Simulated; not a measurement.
The numbers below are computed, except where a source is named.
All-electron atom: Bh V in [Rn] 5f14 6d3. Code: a radial shooting solver on a logarithmic mesh with Libxc functionals. Model: scalar-relativistic Kohn-Sham, PBE, spin-unpolarised, spherical densities, point nucleus.

Normalised radial functions P(r) = r R(r), r in bohr:

| r | 5s | 6p |
|---|---|---|
| 0.001343 | 0.2999 | 0.0073 |
| 0.001806 | 0.3345 | 0.0114 |
| 0.002448 | 0.3628 | 0.0180 |
| 0.003291 | 0.3751 | 0.0279 |
| 0.00446 | 0.3604 | 0.0431 |
| 0.005996 | 0.3052 | 0.0645 |
| 0.008126 | 0.1920 | 0.0949 |
| 0.01093 | 0.0195 | 0.1324 |
| 0.01469 | -0.2012 | 0.1734 |
| 0.01991 | -0.4247 | 0.2061 |
| 0.02677 | -0.5373 | 0.2054 |
| 0.03628 | -0.4128 | 0.1394 |
| 0.04877 | -0.0007 | -0.0047 |
| 0.0661 | 0.5445 | -0.1924 |
| 0.08887 | 0.7422 | -0.2864 |
| 0.1195 | 0.2153 | -0.1464 |
| 0.1619 | -0.7521 | 0.2035 |
| 0.2177 | -0.9904 | 0.3937 |
| 0.295 | 0.1229 | 0.0806 |
| 0.3967 | 1.4668 | -0.4535 |
| 0.5376 | 1.6489 | -0.4724 |
| 0.7228 | 0.8781 | 0.2109 |
| 0.9718 | 0.2426 | 0.9051 |
| 1.317 | 0.0307 | 1.0143 |
| 1.771 | 0.0017 | 0.6453 |
| 2.4 | 0.0000 | 0.2414 |
| 3.226 | 0.0000 | 0.0520 |
| 4.373 | 0.0000 | 0.0050 |
| 5.879 | 0.0000 | 0.0002 |

5s: eigenvalue -653.73 eV, 4 radial nodes at r = 0.0112, 0.0488, 0.128, 0.288 bohr, <r> = 0.495 bohr, 90 % of the charge inside 0.697 bohr. 6p: eigenvalue -84.875 eV, 4 radial nodes at r = 0.0484, 0.137, 0.308, 0.670 bohr, <r> = 1.31 bohr, 90 % of the charge inside 1.87 bohr.

Run time: the calculation behind this needed 0.23 s (wall time) on one thread (processor not recorded).
